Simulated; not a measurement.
A geometry optimisation was started from the structure below. F2H4Si3, drawn as F[SiH2][Si](F)=[SiH2].

```xyz
9

F     -1.6844    -1.6252    -0.3397
Si     1.9528    -0.5020    -0.2530
F      0.7296     2.3547     0.5946
Si     0.4187     0.7507     0.1784
Si    -1.6838     0.0023     0.1014
H      3.3383    -0.0122    -0.2031
H      1.6768    -1.9000    -0.6154
H     -2.3048     0.1521     1.4258
H     -2.4433     0.7796    -0.8890
```
Charge 0, spin multiplicity 1.

The numbers are results of PBE0/def2-TZVP, restricted as run, not measurements.

After 8 energy evaluations the energy has fallen by 11.0 kcal/mol and the intended bonds are there. The end point (Cs): first-order saddle, 135i cm⁻¹. The lowest imaginary mode moves mainly H7. The symmetry of the start probably held the run here.
Followed downhill from there, the structure relaxes by a further 0.97 kcal/mol and now the bonds are those of the previous point (now against before: another conformation, F–Si–Si–Si torsions 29° against 0°). The end point (C1): minimum.

Final geometry:
Bond lengths (Å): F1–Si5 1.602, Si2–Si4 2.173, Si2–H6 1.485, Si2–H7 1.485, F3–Si4 1.607, Si4–Si5 2.347, Si5–H8 1.484, Si5–H9 1.484; angles (°): Si4–Si2–H6 120.1, Si4–Si2–H7 111.2, H6–Si2–H7 113.2, Si2–Si4–F3 120.7, Si2–Si4–Si5 121.2, F3–Si4–Si5 109.1, F1–Si5–Si4 106.6, F1–Si5–H8 108.4, F1–Si5–H9 108.8, Si4–Si5–H8 110.9, Si4–Si5–H9 112.8, H8–Si5–H9 109.3.

Another start of this set ends 19.0 kcal/mol lower at this level (F[Si]1(F)[SiH2][SiH2]1; C2v). Bonds are judged by distance (1.2 times the sum of covalent radii, 1.32 for bridging hydrogen, 1.5 where pieces are held stiffly; atoms across a flat four-ring of two O, N, S or halogen bridges, and doubly bridged s-block atoms, are not joined).
